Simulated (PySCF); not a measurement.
A species of formula C2H3FSe has this rotational fingerprint, computed with PBE0-D3(BJ)/def2-SVP geometry optimisation, gas phase (PySCF 2.14.0):

* Rotational constants: A = 14340, B = 2420, C = 2098 MHz
* Dipole components: |μa| = 1.42 D, |μb| = 2.40 D, |μc| = 0.00 D
* Inertial defect: -3.19 u·Å²
* κ: -0.95

Task: Which structure is it? (One computed conformer of each.)
A. `[F:1][CH2:2][CH:3]=[Se:4]` with F1–C2–C3–Se4 2°
B. `CC(F)=[Se]`

Result: A. It is FCC=[Se], a near-prolate asymmetric top, point group Cs. The candidates at the same level (rigid rotor, commonest isotopes):

```csv
SMILES,A (MHz),B (MHz),C (MHz),μa (D),μb (D),μc (D),Δ (u·Å²),point group,rotor
FCC=[Se],14340,2420,2098,1.42,2.40,0.00,-3.19,Cs,near-prolate asymmetric top
CC(F)=[Se],10251,2965,2333,1.88,1.54,0.04,-3.16,near Cs,asymmetric top
```

`CC(F)=[Se]` has A 29 % too low. In the right answer the mirror of this Cs structure is the ab plane, so μc vanishes by symmetry (the 0.02 D computed is a residue). No structure here is proved a minimum.

Of two timed runs behind this (PBE0-D3(BJ)/def2-SVP geometry optimisation; inputs of 7 atoms), the shorter took 16 s of wall time and the longer 21 s, on one thread of Arm Neoverse V1 (where recorded). Some hosts were shared with other jobs.
